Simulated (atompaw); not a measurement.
How hard is this carbon PAW (atompaw) potential?

```
Element                 : carbon
Generator               : atompaw 4.2.0.5
Type                    : PAW
Functional              : PBE
Relativity              : scalar-relativistic
Frozen core             : [He]
Valence charge          : 4
Reference configuration : 2s2 2p0 (charge +2)
Partial waves           : 2s (bound): rc 2.30 bohr; 2s channel at -0.35 Ry: rc 2.30 bohr; 2p (bound, empty): rc 2.30 bohr; 2p channel at -1.4 Ry: rc 1.52 bohr
Local potential         : vpsmatchnc scheme with l = 2 at 0.5 Ry, radius 1.65 bohr
Core correction         : smooth core density matched at 1.45 bohr
Augmentation charge     : sinc compensation charge, radius 1.95 bohr; PAW radius 2.30 bohr; waves and projectors: custom polynom vanderbiltortho
```

The pseudo-atom Hamiltonian at the reference potential is diagonalised in spherical Bessel functions j_l(qr) that vanish at 20 bohr, with q² up to the cutoff. All-electron valence levels (Ry): 2s -2.9678, 2p -2.3347.

Q: How do the lowest levels (Ry) of each channel move with the cutoff, and are there ghosts?

A:

| cutoff (Ry) | s #1 | p #1 | p #2 | d #1 | f #1 | f #2 | Σ f·Δε (mRy) |
| --- | --- | --- | --- | --- | --- | --- | --- |
| 8 | -2.9659 | -2.2993 | -0.6713 | -0.5958 | -0.2621 | -0.1473 | 3.7 |
| 10 | -2.9675 | -2.3234 | -0.6855 | -0.5995 | -0.2622 | -0.1474 | 0.6 |
| 12 | -2.9676 | -2.3319 | -0.6955 | -0.6020 | -0.2622 | -0.1474 | 0.4 |
| 15 | -2.9676 | -2.3343 | -0.7065 | -0.6036 | -0.2622 | -0.1474 | 0.4 |
| 400 | -2.9678 | -2.3347 | -0.7271 | -0.6064 | -0.2622 | -0.1474 | 0.0 |

Result: no extra level below or beside the all-electron valence levels (s, p, d, f tested); 10 mRy is reached at 8 Ry and 1 mRy at 10 Ry.

The cutoffs count occupied waves only; the empty 2p level needs 12 Ry at the loose tolerance.

Run time: the atompaw run behind this took 0.38 s of wall time on one thread (processor not recorded).
